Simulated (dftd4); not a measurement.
C₄H₁₀N, charge -1, singlet, at a GFN2-xTB geometry (a state made from the parent by changing its charge); D4 for wb97x (dftd4).

dftd4 was given this input:
```
$ dftd4 mol.xyz --func wb97x --charge -1 --json dftd4.json --noedisp

# file mol.xyz
15

C      0.15440804     1.18134810    -0.96239421
C      0.06778633     0.03155092     0.15198569
C      0.56023097    -1.27711939    -0.63303642
C     -1.43442923    -0.17806727     0.43828225
N      0.71118369     0.29712686     1.34158682
H     -0.42593634     0.94049952    -1.85776302
H     -0.21990730     2.11265907    -0.53884290
H      1.19501760     1.33253437    -1.25114456
H      0.48167996    -2.13754304     0.03055132
H     -0.02804130    -1.46994095    -1.53483936
H      1.60655609    -1.16055783    -0.91714815
H     -1.55664959    -1.00502235     1.13476618
H     -1.84095740     0.71730888     0.90402763
H     -1.99577242    -0.39299557    -0.47436745
H      1.71774819     0.43689573     1.14462862
```

**Question.** Write the output that dftd4 gives for this input, abridged.

**Answer.** 
```
                    ____  _____ _____     ____  _  _
      -------------|  _ \|  ___|_   _|---|  _ \| || |------------
     |             | | | | |_    | | ___ | | | | || |_           |
     |             | |_| |  _|   | ||___|| |_| |__   _|          |
     |             |____/|_|     |_|     |____/   |_|            |
     |             ===================================           |
     |            E. Caldeweyher, S. Ehlert & S. Grimme          |
     |          Mulliken Center for Theoretical Chemistry        |
     |                    University of Bonn                     |
      -----------------------------------------------------------

Rational (Becke-Johnson) damping: wb97x-D4-ATM
---------------------
  s6         1.0000
  s8         0.5093
  s9         1.0000
  a1         0.0662
  a2         5.4487
 alp        16.0000
--------------------

Dispersion energy:      -2.2046962135450E-02 Eh

[Info] JSON dump of results written to 'dftd4.json'
```
